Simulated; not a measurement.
Basis sets compared for trans-[Co(NCS)2(acac)2]- (C12H14CoN2O4S2⁻). Charge -1, multiplicity 1. Geometry PBE-D4/def2-SVP. The program on 2 threads of AMD EPYC 7R13 on a shared host and a share (18 GiB) of an NVIDIA H100 80GB HBM3; times are rough, and most runs start from earlier orbitals.

Cartesian coordinates in Å:
```
C 0.275 3.057 -0.166
C -0.271 -3.052 0.148
C -1.899 0.260 2.074
C -3.351 0.420 2.478
C -0.897 0.207 3.067
C 0.479 0.064 2.782
C 1.480 0.008 3.918
C 1.898 -0.258 -2.070
C 3.351 -0.408 -2.475
C 0.896 -0.210 -3.063
C -0.479 -0.063 -2.778
C -1.483 -0.024 -3.914
Co 0.000 0.004 0.002
N 0.172 1.874 -0.065
N -0.172 -1.867 0.068
O -1.716 0.191 0.815
O 1.002 -0.033 1.625
O 1.716 -0.184 -0.812
O -1.002 0.039 -1.622
S 0.417 4.675 -0.290
S -0.409 -4.672 0.248
H -3.482 0.458 3.576
H -3.755 1.348 2.026
H -3.939 -0.425 2.064
H -1.204 0.280 4.118
H 1.001 0.105 4.910
H 2.225 0.819 3.787
H 2.034 -0.951 3.869
H 3.480 -0.472 -3.571
H 3.929 0.454 -2.084
H 3.768 -1.320 -2.000
H 1.203 -0.287 -4.114
H -1.000 -0.093 -4.907
H -2.067 0.916 -3.851
H -2.201 -0.861 -3.795
```

Single mean-field runs in def2-TZVP are fitted with def2-universal-jkfit. The restricted singlet is unstable towards broken spin symmetry in Hartree–Fock (as tested in another run); at PBE-D4/def2-SVP, PBE-D4/def2-TZVP, PBE0-D4/def2-SVP, PBE0-D4/def2-TZVP this wasn't settled. No other spin state of charge -1 was run.

| level | functions | energy (Eh) | HOMO (eV) | LUMO (eV) | wall time |
| --- | --- | --- | --- | --- | --- |
| PBE-D4/def2-SVP | 389 | -3052.8897 | -1.19 | 0.04 | 4.6 s |
| PBE0-D4/def2-SVP | 389 | -3052.9380 | -2.57 | 1.22 | 6 s |

Problem. Estimate the rows for PBE-D4/def2-TZVP (with forces), PBE0-D4/def2-TZVP.

Solution. 
```json
{"level": "PBE-D4/def2-TZVP (with forces)", "functions": "761", "energy (Eh)": "-3054.3342", "HOMO (eV)": "-1.52", "LUMO (eV)": "-0.14", "wall time": "7.5 s"}
{"level": "PBE0-D4/def2-TZVP", "functions": "761", "energy (Eh)": "-3054.3680", "HOMO (eV)": "-2.84", "LUMO (eV)": "1.14", "wall time": "6 s"}
```
